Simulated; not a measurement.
## Extrapolating along a basis family

System: HB, singlet, geometry from GFN2-xTB. Level: PBE/cc-pVDZ. Sums are taken with unrounded values, so a last digit can differ.

Input for the program:
Input:
```yaml
crystal:
  periodic: [false, false, false]
  atoms:
    - {symbol: B, position_ang: [-0.00000000, -0.00000000, -0.19417233]}
    - {symbol: H, position_ang: [0.00000000, 0.00000000, 0.97086163]}
basis:
  gaussian:
    orbitals: cc-pVDZ
hamiltonian:
  xc: pbe
```

The same job in three bases:

```tsv
basis	X	SCF energy (Eh)
cc-pVDZ	2	-25.228447
cc-pVTZ	3	-25.236009
cc-pVQZ	4	-25.237715
```

Estimate the basis-set limit.

For E(X) = E∞ + A exp(-bX) three points give E∞ = E3 - (E3 - E2)²/(E1 + E3 - 2 E2) = -25.237715 - (-0.001706)²/(0.005856) = -25.23821 Eh, so the largest basis still lies 0.5 mEh above this estimate. The second step gains 0.23 of the first. The exponential form is used since the steps shrink steadily here. These limits are estimates from the fitted forms, not computed values.
